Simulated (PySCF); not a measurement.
# Two-component Hartree-Fock for Po (polonium, neutral)

Start: [Xe] 4f14 5d10 6s2 6p4; 6p1/2 filled at m_j = -1/2, +1/2; 6p3/2 filled at m_j = +1/2, +3/2. Calculated with PySCF 2.14 in x2c-TZVPall-2c (11s11p9d3f, 110 functions): generalised Hartree-Fock with the X2C-1e Hamiltonian and a Gaussian nucleus; one run each with spin-orbit coupling (SO) switched off, then screened by Boettger's factors.

```
spinor shell  electrons  ε, spin-free (eV)  ε, screened SO (eV)  weight of nominal j (screened SO)  rms radius, screened SO (bohr)
       1s1/2          2           -93644.6             -93599.2                              1.000                          0.0175
       2s1/2          2           -17064.7             -17050.0                              1.000                          0.0706
       2p1/2          2           -14580.6             -16364.0                              1.000                          0.0596
       3s1/2          2            -4217.1              -4211.8                              1.000                           0.180
       3p1/2          2            -3499.5              -3902.5                              1.000                           0.172
       3p3/2          4            -3499.5              -3342.2                              1.000                           0.189
       3d3/2          4            -2774.7              -2842.8                              1.000                           0.165
       3d5/2          6            -2774.7              -2724.9                              1.000                           0.170
       4s1/2          2            -1021.5              -1019.5                              1.000                           0.393
       4p1/2          2            -782.59              -883.34                              1.000                           0.396
       4p3/2          4            -782.59              -742.36                              1.000                           0.431
       4d3/2          4            -506.02              -521.06                              1.000                           0.437
       4d5/2          6            -506.02              -494.03                              1.000                           0.448
       4f5/2          6            -201.30              -203.48                              1.000                           0.465
       4f7/2          8            -201.30              -197.51                              1.000                           0.467
       5s1/2          2            -197.10              -196.24                              1.000                           0.866
       5p1/2          2            -126.52              -146.06                              1.000                           0.924
       5p3/2          4            -126.52              -118.08                              1.000                            1.01
       5d3/2          4            -42.671              -44.409                              1.000                            1.24
       5d5/2          6            -42.671              -40.491                              1.000                            1.27
       6s1/2          2            -21.983              -21.712                              0.999                            2.26
       6p1/2          2             -9.234              -10.784                              0.922                            2.79
       6p3/2          2             -9.234               -8.236                              0.938                            3.10
```

**Question.** Where does 2p3/2 lie, and what is the 2p spin-orbit splitting (screened SO)?

**Answer.** At -13903.2 eV, 2460.9 eV above 2p1/2.

```json
{"quantity": "E (hartree)", "spin-free": "-22174.97700", "screened SO": "-22219.72182"}
{"quantity": "M_J", "spin-free": "2", "screened SO": "2"}
{"quantity": "⟨J²⟩", "spin-free": "6.014", "screened SO": "6.027"}
{"quantity": "⟨L²⟩", "spin-free": "2.009", "screened SO": "2.986"}
{"quantity": "⟨S²⟩", "spin-free": "2.005", "screened SO": "1.883"}
```

Each row is a mean over spinors that exchange with the open shell spreads, by up to 3.063 eV (6s1/2).

Breit and QED terms are absent; they matter most for the inner s and p1/2 levels.

Densities and radii are taken from the X2C orbitals without a picture-change correction, which distorts them close to the nucleus.

Without spin-orbit coupling the j labels of p, d and f shells carry no meaning; the spin-free column gives the mean over the occupied spinors of each nl shell.

Of two timed runs behind this, the shorter took 4.4 s of wall time and the longer 8.8 s, on one thread of Intel Xeon 6975P-C. The hosts were shared, so the times are rough. Work shared with other runs, such as the integrals, isn't counted.
